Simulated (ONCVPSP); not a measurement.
# An odd input for ONCVPSP 4.0.1 (curium)

Command:

```bash
oncvpsp.x < Cm.dat > Cm.out
```

Input:

```
# ATOM AND REFERENCE CONFIGURATION
# atsym  z   nc   nv     iexc    psfile
  Cm 96.00   14    4  -001012      upf
#
#   n    l    f
    1    0    2.00
    2    0    2.00
    2    1    6.00
    3    0    2.00
    3    1    6.00
    3    2   10.00
    4    0    2.00
    4    1    6.00
    4    2   10.00
    4    3   14.00
    5    0    2.00
    5    1    6.00
    5    2   10.00
    5    3    7.00
    6    0    2.00
    6    1    6.00
    6    2    1.00
    7    0    1.00
#
# PSEUDOPOTENTIAL AND OPTIMIZATION
# lmax
    2
#
#   l,   rc,      ep,       ncon, nbas, qcut
    0    2.50    0.00    5    9   40.00
    1    2.30    0.00    5    9    4.80
    2    3.25    0.00    4    9    5.50
#
# LOCAL POTENTIAL
# lloc, lpopt,  rc(5),   dvloc0
    4    5    1.85    4.00
#
# VANDERBILT-KLEINMAN-BYLANDER PROJECTORs
# l, nproj, debl
    0    2    3.30
    1    2    0.50
    2    2    1.60
#
# MODEL CORE CHARGE
# icmod, fcfact, rcfact
    3    3.00    1.60
#
# LOG DERIVATIVE ANALYSIS
# epsh1, epsh2, depsh
   -4.00    5.00    0.02
#
# OUTPUT GRID
# rlmax, drl
    6.00    0.01
#
# TEST CONFIGURATIONS
# ncnf
    4
# nvcnf
#   n    l    f
    4
    6    0    2.00
    6    1    6.00
    6    2    1.00
    7    0    2.00
#
    4
    6    0    2.00
    6    1    6.00
    6    2    1.00
    7    0    0.00
#
    4
    6    0    2.00
    6    1    6.00
    6    2    0.00
    7    0    0.00
#
    4
    6    0    2.00
    6    1    5.00
    6    2    1.00
    7    0    2.00
#
```

Output:

```
ONCVPSP  (Optimized Norm-Conservinng Vanderbilt PSeudopotential)
scalar-relativistic version 4.0.1

#   n    l    f        energy (Ha)
    1    0    2.00    -4.7369077E+03
    2    0    2.00    -9.0072310E+02
    2    1    6.00    -7.3596688E+02
    3    0    2.00    -2.3078909E+02
    3    1    6.00    -1.8556736E+02
    3    2   10.00    -1.4907719E+02
    4    0    2.00    -6.0515215E+01
    4    1    6.00    -4.5781787E+01
    4    2   10.00    -3.1917169E+01
    4    3   14.00    -1.7534989E+01
    5    0    2.00    -1.4000066E+01
    5    1    6.00    -9.3314865E+00
    5    2   10.00    -4.6867625E+00
    5    3    7.00    -4.9315970E-01
    6    0    2.00    -2.3079047E+00
    6    1    6.00    -1.1981342E+00
    6    2    1.00    -2.9738338E-01
    7    0    1.00    -3.7418333E-01

Reference configufation results
  iterations    30
  all-electron total energy (Ha)   -3.12101045D+04

Begin loop to  construct optimized pseudo wave functions
and semi-local pseudopoentials for all angular momenta

Calculating optimized projector #   1

 for l=   0

    Fraction of norm inside rc  0.986922
    Optimizing pswf for qcut=  40.00 a_B^-1,  ecut= 800.00 Ha
    Residual kinetic energy error= -1.33D+03 Ha
 ERROR pspot:  first pseudo wave function has node,          program will stop
 ERROR pspot: try changing psp parameters for this l
```

Task: This input was made by a single change from one that runs to its end. What was changed?

Result: The change: qcut of l = 0 set to 40.00. The program stops during the generation: "ERROR pspot: first pseudo wave function has node, program will stop".

Run times: of two timed runs behind this (1 unconverged or failed), the shorter lasted 0.23 s of wall time and the longer 4.6 s, on one thread (processor not recorded).
